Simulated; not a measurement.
Reactions of `CCBO`.

Computed with an electronic-structure code on PBE0-D4/def2-TZVP structures; ΔE is electronic, products minus reactants. CCSD(T)/CBS adds triple-zeta CCSD(T) − MP2 to the extrapolated MP2 energy (def2 sets, frozen cores). This one scheme is used for every species, atoms too. DFT in def2-TZVPP. No spin–orbit coupling; open shells (•) take unrestricted orbitals. Spin–orbit coupling would lower the free atoms: a little for B, C, O. def2 core potentials past Kr. Bonds to Sn, Zn are less sure, by a few kJ/mol each and by 10 to 20 or more in all where they break to atoms, as the def2 sets lack core-valence functions. Scalar relativity is left out up to krypton. Each species was taken in one conformer, which may not be the lowest.

```tsv
reaction	PBE-D4 (kcal/mol)	CCSD(T)/CBS(def2) (kcal/mol)
`CCBO` + `[CH3][SnH]([OH])[F]` → `CC[O][SnH]([CH3])[F]` + `BO`	19.9	19.6
`CCBO` + `[SiH3]N[SiH3]` → `OBN([SiH3])[SiH3]` + `CC`	-27.0	-27.8
`CCBO` + `[CH3][AlH][CH]1CC1` → `CC[BH][AlH][CH3]` + `OC1CC1`	61.2	64.4
`CCBO` + `BCBCC#C` → `C#CCBCC` + `BCBO`	8.0	-0.5
`CCBO` → `CB(C)O`	-15.0	-14.5
`CCBO` → B• + 2 C• + 7 H• + O•	1050.7	1032.8
`CCBO` + H₂O → `OBCO` + CH₄	7.8	10.2
`CCBO` + `C=C[SiH2][SiH2]F` → `OB[SiH2][SiH2]F` + `C=CCC`	6.6	9.2
`CCBO` + `C[O][Zn][F]` → `COBO` + `C[CH2][Zn][F]`	-26.8	-24.7
`CCBO` → `BO` + `C=C`	37.3	34.6
```

Largest T1 diagnostic: 0.017, for `C[O][Zn][F]`.

Wall times of runs on species here (3 to 15 atoms): PBE-D4/def2-TZVPP single point (24 runs), 0.25 to 16 s each on 2 to 4 threads, plus one NVIDIA H100 GPU for one of the runs; PBE0-D4/def2-TZVP vibrational analysis (17 runs), 0.8 s to 4.3 min each on 2 to 4 threads. They ran on various AMD EPYC, Arm Neoverse and Intel Xeon processors (where recorded). Some hosts and some GPUs were shared, and the program was a development build.
